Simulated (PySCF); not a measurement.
PySCF input for Al(Me)(OMe)(NH2) (C₂H₈AlNO), SMILES C[O][Al]([CH3])[NH2], PBE/def2-TZVP. Geometry: PBE-D3(BJ)/def2-SVP. One conformer was computed; it need not be the lowest.

```python
import numpy as np
from pyscf import gto, scf, dft, lo
from pyscf.data import radii
from pyscf.prop.polarizability import rks as pol

mol = gto.M(
    atom='''
    Al    0.14284209    0.20020737    0.42477982
    C     1.35428259   -0.26199991    1.88484815
    H     1.06026401   -1.22609030    2.34982131
    H     1.37556464    0.50703598    2.68352942
    H     2.39110701   -0.39085546    1.51000009
    O     0.00296236   -0.90603728   -0.88524423
    C    -0.69732920   -0.99359311   -2.08910373
    H    -1.32831726   -0.09727827   -2.30935874
    H     0.00123630   -1.11730269   -2.94975559
    H    -1.37713161   -1.87803994   -2.09546798
    N    -0.81354645    1.70896579    0.39973607
    H    -0.78763094    2.42040651    1.13322163
    H    -1.46263335    1.99852401   -0.33479291
    ''',
    basis='def2-TZVP',
    charge=0,
    spin=0,
    max_memory=1600,
    verbose=4,
)
mf = dft.RKS(mol, xc='pbe').density_fit(auxbasis='def2-universal-jkfit')
mf.grids.level = 3
mf.conv_tol = 1e-10
mf.max_cycle = 100
mf.kernel()
mf.analyze()

# [left out here: the lines that compute and print the populations, bond orders and multipoles]
```

Program output:

```
PySCF version 2.14.0

[INPUT] verbose = 4
[INPUT] num. atoms = 13
[INPUT] num. electrons = 48
[INPUT] charge = 0
[INPUT] spin (= nelec alpha-beta = 2S) = 0
[INPUT] symmetry False subgroup None
[INPUT] Mole.unit = angstrom
[INPUT] Symbol           X                Y                Z      unit          X                Y                Z       unit  Magmom
[INPUT]  1 Al     0.142842090000   0.200207370000   0.424779820000 AA    0.269932429160   0.378337097419   0.802717523042 Bohr   0.0
[INPUT]  2 C      1.354282590000  -0.261999910000   1.884848150000 AA    2.559223190367  -0.495108074561   3.561846789893 Bohr   0.0
[INPUT]  3 H      1.060264010000  -1.226090300000   2.349821310000 AA    2.003608598633  -2.316974870986   4.440518717567 Bohr   0.0
[INPUT]  4 H      1.375564640000   0.507035980000   2.683529420000 AA    2.599440436236   0.958159137500   5.071135651013 Bohr   0.0
[INPUT]  5 H      2.391107010000  -0.390855460000   1.510000090000 AA    4.518537383428  -0.738609773691   2.853486618169 Bohr   0.0
[INPUT]  6 O      0.002962360000  -0.906037280000  -0.885244230000 AA    0.005598049082  -1.712162317846  -1.672869148051 Bohr   0.0
[INPUT]  7 C     -0.697329200000  -0.993593110000  -2.089103730000 AA   -1.317761206662  -1.877618857155  -3.947833895507 Bohr   0.0
[INPUT]  8 H     -1.328317260000  -0.097278270000  -2.309358740000 AA   -2.510155827933  -0.183829288171  -4.364055541971 Bohr   0.0
[INPUT]  9 H      0.001236300000  -1.117302690000  -2.949755590000 AA    0.002336268408  -2.111396082340  -5.574230199505 Bohr   0.0
[INPUT] 10 H     -1.377131610000  -1.878039940000  -2.095467980000 AA   -2.602401580381  -3.548981137595  -3.959860584996 Bohr   0.0
[INPUT] 11 N     -0.813546450000   1.708965790000   0.399736070000 AA   -1.537379980112   3.229477299351   0.755391694410 Bohr   0.0
[INPUT] 12 H     -0.787630940000   2.420406510000   1.133221630000 AA   -1.488406763834   4.573905414014   2.141478519133 Bohr   0.0
[...]
MO #180 energy= 4.23967788099778   occ= 0
MO #181 energy= 4.33012638118839   occ= 0
MO #182 energy= 4.42588833044681   occ= 0
MO #183 energy= 4.54749302175653   occ= 0
MO #184 energy= 4.69798691648626   occ= 0
MO #185 energy= 4.70563781633108   occ= 0
MO #186 energy= 4.92690405098087   occ= 0
MO #187 energy= 5.00824889880112   occ= 0
MO #188 energy= 5.06854441343787   occ= 0
MO #189 energy= 5.08923465703325   occ= 0
MO #190 energy= 5.21782884085272   occ= 0
MO #191 energy= 5.26950109035237   occ= 0
MO #192 energy= 5.27660670510968   occ= 0
MO #193 energy= 5.53730219708093   occ= 0
MO #194 energy= 5.68758674861571   occ= 0
MO #195 energy= 5.74906130457191   occ= 0
MO #196 energy= 6.00113570435231   occ= 0
MO #197 energy= 6.35251781461876   occ= 0
MO #198 energy= 6.47594133528541   occ= 0
MO #199 energy= 6.67484562800725   occ= 0
MO #200 energy= 6.79974034705282   occ= 0
MO #201 energy= 7.04541086492172   occ= 0
MO #202 energy= 8.11983461818814   occ= 0
MO #203 energy= 9.07232654107069   occ= 0
MO #204 energy= 9.5455775671697    occ= 0
MO #205 energy= 9.61217045752239   occ= 0
MO #206 energy= 21.8862194432236   occ= 0
MO #207 energy= 22.0537482705807   occ= 0
MO #208 energy= 31.3827570131726   occ= 0
MO #209 energy= 43.4220908656525   occ= 0
 ** Mulliken pop on meta-lowdin orthogonal AOs  **
 ** Mulliken pop  **
pop of  0 Al 1s           1.99997
pop of  0 Al 2s           1.99933
pop of  0 Al 3s           0.72922
pop of  0 Al 4s           0.00400
pop of  0 Al 5s           0.00026
pop of  0 Al 2px          1.99970
pop of  0 Al 2py          1.99972
pop of  0 Al 2pz          1.99973
pop of  0 Al 3px          0.43257
pop of  0 Al 3py          0.40165
pop of  0 Al 3pz          0.41914
pop of  0 Al 4px          0.00363
pop of  0 Al 4py          0.00619
pop of  0 Al 4pz          0.00502
pop of  0 Al 5px          0.00022
pop of  0 Al 5py          0.00027
pop of  0 Al 5pz          0.00024
pop of  0 Al 6px          0.00024
pop of  0 Al 6py          0.00048
pop of  0 Al 6pz          0.00039
pop of  0 Al 3dxy         0.00922
pop of  0 Al 3dyz         0.00607
pop of  0 Al 3dz^2        0.00780
pop of  0 Al 3dxz         0.00721
pop of  0 Al 3dx2-y2      0.01252
pop of  0 Al 4dxy         0.00082
pop of  0 Al 4dyz         0.00137
pop of  0 Al 4dz^2        0.00129
pop of  0 Al 4dxz         0.00078
pop of  0 Al 4dx2-y2      0.00065
pop of  0 Al 4f-3         0.00047
pop of  0 Al 4f-2         0.00054
pop of  0 Al 4f-1         0.00043
pop of  0 Al 4f+0         0.00041
pop of  0 Al 4f+1         0.00026
pop of  0 Al 4f+2         0.00029
pop of  0 Al 4f+3         0.00033
pop of  1 C 1s            1.99985
pop of  1 C 2s            1.09397
pop of  1 C 3s            0.00117
pop of  1 C 4s            0.00288
pop of  1 C 5s            0.00028
pop of  1 C 2px           1.19373
pop of  1 C 2py           1.13516
pop of  1 C 2pz           1.21544
pop of  1 C 3px           0.00147
pop of  1 C 3py           0.00128
pop of  1 C 3pz           0.00150
pop of  1 C 4px           0.00016
pop of  1 C 4py           0.00015
pop of  1 C 4pz           0.00024
pop of  1 C 3dxy          0.00030
pop of  1 C 3dyz          0.00066
pop of  1 C 3dz^2         0.00022
pop of  1 C 3dxz          0.00049
pop of  1 C 3dx2-y2       0.00061
pop of  1 C 4dxy          0.00009
pop of  1 C 4dyz          0.00040
pop of  1 C 4dz^2         0.00028
pop of  1 C 4dxz          0.00010
pop of  1 C 4dx2-y2       0.00036
pop of  1 C 4f-3          0.00001
pop of  1 C 4f-2          0.00017
pop of  1 C 4f-1          0.00023
pop of  1 C 4f+0          0.00004
pop of  1 C 4f+1          0.00011
pop of  1 C 4f+2          0.00105
pop of  1 C 4f+3          0.00023
pop of  2 H 1s            0.85914
pop of  2 H 2s            0.00339
pop of  2 H 3s            0.00210
pop of  2 H 2px           0.00019
pop of  2 H 2py           0.00038
pop of  2 H 2pz           0.00021
pop of  3 H 1s            0.86595
pop of  3 H 2s            0.00317
pop of  3 H 3s            0.00204
pop of  3 H 2px           0.00012
pop of  3 H 2py           0.00029
pop of  3 H 2pz           0.00035
pop of  4 H 1s            0.85920
pop of  4 H 2s            0.00338
pop of  4 H 3s            0.00210
pop of  4 H 2px           0.00046
pop of  4 H 2py           0.00007
pop of  4 H 2pz           0.00024
pop of  5 O 1s            1.99993
pop of  5 O 2s            1.59610
pop of  5 O 3s            0.00220
pop of  5 O 4s            0.00053
pop of  5 O 5s            0.00007
pop of  5 O 2px           1.71804
pop of  5 O 2py           1.80407
pop of  5 O 2pz           1.45591
pop of  5 O 3px           0.00516
pop of  5 O 3py           0.00547
pop of  5 O 3pz           0.00309
pop of  5 O 4px           0.00021
pop of  5 O 4py           0.00058
pop of  5 O 4pz           0.00034
pop of  5 O 3dxy          0.00090
pop of  5 O 3dyz          0.00141
pop of  5 O 3dz^2         0.00092
pop of  5 O 3dxz          0.00149
pop of  5 O 3dx2-y2       0.00120
pop of  5 O 4dxy          0.00011
pop of  5 O 4dyz          0.00028
pop of  5 O 4dz^2         0.00011
pop of  5 O 4dxz          0.00012
pop of  5 O 4dx2-y2       0.00016
pop of  5 O 4f-3          0.00001
pop of  5 O 4f-2          0.00012
pop of  5 O 4f-1          0.00022
pop of  5 O 4f+0          0.00021
pop of  5 O 4f+1          0.00028
pop of  5 O 4f+2          0.00018
pop of  5 O 4f+3          0.00001
pop of  6 C 1s            1.99985
pop of  6 C 2s            1.01482
pop of  6 C 3s            0.00281
pop of  6 C 4s            0.00116
pop of  6 C 5s            0.00010
pop of  6 C 2px           1.05176
pop of  6 C 2py           1.12835
pop of  6 C 2pz           0.88929
pop of  6 C 3px           0.00367
pop of  6 C 3py           0.00270
pop of  6 C 3pz           0.00430
pop of  6 C 4px           0.00027
pop of  6 C 4py           0.00036
pop of  6 C 4pz           0.00071
pop of  6 C 3dxy          0.00155
pop of  6 C 3dyz          0.00228
pop of  6 C 3dz^2         0.00267
pop of  6 C 3dxz          0.00218
pop of  6 C 3dx2-y2       0.00105
pop of  6 C 4dxy          0.00015
pop of  6 C 4dyz          0.00006
pop of  6 C 4dz^2         0.00004
pop of  6 C 4dxz          0.00014
pop of  6 C 4dx2-y2       0.00010
pop of  6 C 4f-3          0.00003
pop of  6 C 4f-2          0.00014
pop of  6 C 4f-1          0.00003
pop of  6 C 4f+0          0.00012
pop of  6 C 4f+1          0.00101
pop of  6 C 4f+2          0.00004
pop of  6 C 4f+3          0.00068
pop of  7 H 1s            0.90948
pop of  7 H 2s            0.00391
pop of  7 H 3s            0.00233
pop of  7 H 2px           0.00032
pop of  7 H 2py           0.00055
pop of  7 H 2pz           0.00020
pop of  8 H 1s            0.88831
pop of  8 H 2s            0.00388
pop of  8 H 3s            0.00245
pop of  8 H 2px           0.00045
pop of  8 H 2py           0.00012
pop of  8 H 2pz           0.00040
pop of  9 H 1s            0.88909
pop of  9 H 2s            0.00386
pop of  9 H 3s            0.00245
pop of  9 H 2px           0.00029
pop of  9 H 2py           0.00053
pop of  9 H 2pz           0.00016
pop of  10 N 1s           1.99989
pop of  10 N 2s           1.34849
pop of  10 N 3s           0.00171
pop of  10 N 4s           0.00181
pop of  10 N 5s           0.00017
pop of  10 N 2px          1.55471
pop of  10 N 2py          1.45282
pop of  10 N 2pz          1.33594
pop of  10 N 3px          0.01550
pop of  10 N 3py          0.00691
pop of  10 N 3pz          0.00691
pop of  10 N 4px          0.00082
pop of  10 N 4py          0.00070
pop of  10 N 4pz          0.00044
pop of  10 N 3dxy         0.00116
pop of  10 N 3dyz         0.00092
pop of  10 N 3dz^2        0.00024
pop of  10 N 3dxz         0.00115
pop of  10 N 3dx2-y2      0.00044
pop of  10 N 4dxy         0.00021
pop of  10 N 4dyz         0.00015
pop of  10 N 4dz^2        0.00003
pop of  10 N 4dxz         0.00010
pop of  10 N 4dx2-y2      0.00011
pop of  10 N 4f-3         0.00019
pop of  10 N 4f-2         0.00025
pop of  10 N 4f-1         0.00034
pop of  10 N 4f+0         0.00005
pop of  10 N 4f+1         0.00027
pop of  10 N 4f+2         0.00038
pop of  10 N 4f+3         0.00026
pop of  11 H 1s           0.75724
pop of  11 H 2s           0.00407
pop of  11 H 3s           0.00360
pop of  11 H 2px          0.00104
pop of  11 H 2py          0.00073
pop of  11 H 2pz          0.00071
pop of  12 H 1s           0.76045
pop of  12 H 2s           0.00454
pop of  12 H 3s           0.00365
pop of  12 H 2px          0.00116
pop of  12 H 2py          0.00059
pop of  12 H 2pz          0.00070
 [note: PySCF takes these on meta-Lowdin orbitals]
 ** Mulliken atomic charges  **
charge of    0Al =      0.94758
charge of    1C =     -0.65261
charge of    2H =      0.13459
charge of    3H =      0.12807
charge of    4H =      0.13453
charge of    5O =     -0.59943
charge of    6C =     -0.11241
charge of    7H =      0.08320
charge of    8H =      0.10440
charge of    9H =      0.10363
charge of   10N =     -0.73309
charge of   11H =      0.23262
charge of   12H =      0.22891
Dipole moment(X, Y, Z, Debye): -0.70293,  1.22593,  0.08751
Mulliken charges [ 0.5192 -0.569   0.1401  0.1325  0.14   -0.3043 -0.201   0.0877  0.1108
  0.1102 -0.609   0.2221  0.2207] spin [0. 0. 0. 0. 0. 0. 0. 0. 0. 0. 0. 0. 0.]
lowdin charges [-0.0195 -0.4854  0.1445  0.1387  0.1445  0.0918 -0.3908  0.0991  0.1055
  0.1053 -0.2604  0.1642  0.1625] spin [0. 0. 0. 0. 0. 0. 0. 0. 0. 0. 0. 0. 0.]
meta_lowdin charges [ 0.9476 -0.6526  0.1346  0.1281  0.1345 -0.5994 -0.1124  0.0832  0.1044
  0.1036 -0.7331  0.2326  0.2289] spin [0. 0. 0. 0. 0. 0. 0. 0. 0. 0. 0. 0. 0.]
IAO charges [ 1.1239 -0.8092  0.1622  0.1555  0.1622 -0.6313 -0.1903  0.1075  0.1314
  0.1305 -0.8683  0.2648  0.2611] spin [0. 0. 0. 0. 0. 0. 0. 0. 0. 0. 0. 0. 0.]
bond order Al1-C2: Mayer 1.005, Wiberg (Lowdin) 1.170
bond order Al1-H3: Mayer 0.020, Wiberg (Lowdin) 0.114
bond order C2-H3: Mayer 0.942, Wiberg (Lowdin) 0.885
bond order Al1-H4: Mayer 0.013, Wiberg (Lowdin) 0.110
bond order C2-H4: Mayer 0.946, Wiberg (Lowdin) 0.891
bond order Al1-H5: Mayer 0.020, Wiberg (Lowdin) 0.114
bond order C2-H5: Mayer 0.942, Wiberg (Lowdin) 0.885
bond order Al1-O6: Mayer 1.193, Wiberg (Lowdin) 1.513
bond order Al1-C7: Mayer 0.047, Wiberg (Lowdin) 0.197
bond order O6-C7: Mayer 1.010, Wiberg (Lowdin) 1.592
bond order C7-H8: Mayer 0.958, Wiberg (Lowdin) 0.933
bond order C7-H9: Mayer 0.963, Wiberg (Lowdin) 0.939
bond order C7-H10: Mayer 0.963, Wiberg (Lowdin) 0.939
bond order Al1-N11: Mayer 1.192, Wiberg (Lowdin) 1.556
bond order Al1-H12: Mayer 0.019, Wiberg (Lowdin) 0.108
bond order N11-H12: Mayer 0.919, Wiberg (Lowdin) 0.945
bond order Al1-H13: Mayer 0.020, Wiberg (Lowdin) 0.106
bond order N11-H13: Mayer 0.919, Wiberg (Lowdin) 0.947
dipole / D [-0.7029  1.2259  0.0875] traceless quadrupole (Buckingham) / D A [[-0.6661 -0.308   0.9654]
 [-0.308  -0.1651  0.819 ]
 [ 0.9654  0.819   0.8312]]
ESP charges [ 1.2151 -1.0034  0.21    0.2327  0.2096 -0.5253 -0.0988  0.0568  0.0796
  0.078  -1.3143  0.4219  0.438 ]
Isotropic polarizability 64.5812310103
Polarizability anisotropy 7.41933997827
 [note: both in bohr^3. PySCF forms this anisotropy from the diagonal elements alone, so it depends on the axes; the off-diagonal elements here (xy -3.57, xz 7.59, yz 3.29) make the true, rotation-invariant anisotropy much larger]
```

Self-consistency was reached.

Cost: very roughly 80 core-seconds.
